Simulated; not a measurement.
Gas-phase electronic energies from the program, PBE0-D4/def2-TZVP geometries. CCSD(T)/CBS adds triple-zeta CCSD(T) − MP2 to the extrapolated MP2 energy (def2 sets, frozen cores). This one scheme is used for every species. DFT in def2-TZVPP. Each species was taken in one conformer, which may not be the lowest.

Reaction (substitution at a C–C bond): `BCC=N` + `OCS` → `N=CSCO` + `BC`

Problem. Is it downhill or uphill in electronic energy at CCSD(T)/CBS, and by how much? (An estimate is asked.)

Solution. The calculation gave: Downhill: ΔE = -24.4 kJ/mol.

Problem. What do these levels give: BLYP-D4, CAM-B3LYP-D4, CCSD(T)/def2-SVP, HF/def2-TZVPP, MP2/def2-TZVPP, CCSD/def2-TZVPP? (An estimate is asked.)

Solution. The calculation gave: BLYP-D4 -38.5, CAM-B3LYP-D4 -25.0, CCSD(T)/def2-SVP -24.8, HF/def2-TZVPP -7.1, MP2/def2-TZVPP -29.5, CCSD/def2-TZVPP -18.7 kJ/mol.

Largest T1 diagnostic among the species: 0.014.

The D4 term adds −4.5 kJ/mol with B3LYP and −2.4 kJ/mol with PBE0; it sums over pairs of atoms, weighted by their polarisabilities, and B3LYP, whose exchange is more repulsive, gets the larger term. From BLYP to BHLYP (50 % exact exchange), in def2-TZVPP and without D4, ΔE moves by +13.2 kJ/mol.

B3LYP here is the variant with VWN-RPA as its local correlation; programs differ in this.

Wall-clock times of runs on species here (7 to 10 atoms): PBE0-D4/def2-TZVPP single point (4 runs), 1.2 to 3.2 s each; PBE0-D4/def2-TZVP vibrational analysis (4 runs), 35 s to 2.2 min each. They ran on 2 to 4 threads of Arm Neoverse V1 or Intel Xeon Platinum 8488C (where recorded). Some hosts were shared, and the program was a development build.
